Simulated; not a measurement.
The same hydrolysis along the group Mg, Zn, Cd.

Calculated with an electronic-structure code (gas phase, PBE0-D4/def2-TZVP geometries, no zero-point term in ΔE). CBS: MP2 limit from def2 TZ/QZ plus the TZ coupled-cluster correction, frozen cores. This one scheme is used for every species. DFT in def2-TZVPP. Elements past krypton have def2 core potentials. For Cd, Mg outer-core shells are correlated without core-valence functions, which leaves a few kJ/mol of doubt a bond. Scalar relativity is left out up to krypton. One conformer a species, not always the lowest.

| reaction | HF/CBS(def2) (kJ/mol) | B97M-V (kJ/mol) | MP2/CBS(def2) (kJ/mol) | CCSD(T)/CBS(def2) (kJ/mol) |
| --- | --- | --- | --- | --- |
| `C[O][Mg][F]` + H₂O → `C[O][Mg][OH]` + H–F | 67 | 67 | 58 | 60 |
| `C[O][Zn][F]` + H₂O → `C[O][Zn][OH]` + H–F | 48 | 36 | 27 | 31 |
| `C[O][Cd][F]` + H₂O → `C[O][Cd][OH]` + H–F | 48 | 37 | 22 | 29 |

Largest T1 diagnostic: 0.018, for `C[O][Cd][F]`.

Wall-clock times of runs on species here: PBE0-D4/def2-TZVP vibrational analysis (7 runs), 0.8 s to 2.3 min each. They ran on 2 to 4 threads of various AMD EPYC and Arm Neoverse processors (where recorded). Some shared hosts; development build.
